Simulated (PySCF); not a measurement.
## Vertical ionisation of several complexes

Computed with PySCF 2.14.0, PBE0, def2-SVP on the ligands and scalar-relativistic core potentials on the metal (def2; Stuttgart 1997 for actinides; CRENBL for Ra), no spin-orbit coupling, vacuum. One electron is taken off at the relaxed geometry; the lower of the one or two spin states computed is given. Charges are Mulliken's.

```csv
compound,state,point group,M–first ligand (Å),ionisation energy (eV),−ε(HOMO) (eV),state after,change of charge on M (e),spin on M after (e)
[Ce(BH4)3(H2O)]+,singlet,Cs,2.202,15.52,13.70,doublet,0.03,-0.06
[TaCl4]+,singlet,Td,2.220,17.28,15.30,doublet,0.06,-0.22
[YH2]+,singlet,C2v,1.883,15.51,12.87,doublet,0.48,0.24
[Bi(NC)2]+,singlet,C2v,2.081,15.63,13.68,doublet,0.29,0.01
[ThSF]+,singlet,Cs,2.330,14.51,12.23,doublet,0.56,0.11
```

Problem. What follows for compound [HfO(OH)]+, state singlet, point group Cs, M–first ligand (Å) 1.719?

Solution. ionisation energy (eV): 16.67, −ε(HOMO) (eV): 14.22, state after: doublet, change of charge on M (e): 0.44, spin on M after (e): -0.10.

One start shape was tried for each compound. Distances are means of the shortest metal–ligand contacts. Open shells may have lower solutions than those found. Not shown here to be minima: [Ce(BH4)3(H2O)]+. Ligands: NC cyanide bound by N.

Time and hardware: 19 timed runs behind this (inputs of 3 to 19 atoms) took 0.2 s to 6 min of wall time each (median 13 s), on 2 to 4 threads of various Arm Neoverse and Intel Xeon processors. The hosts were shared with other jobs, which can slow a run.
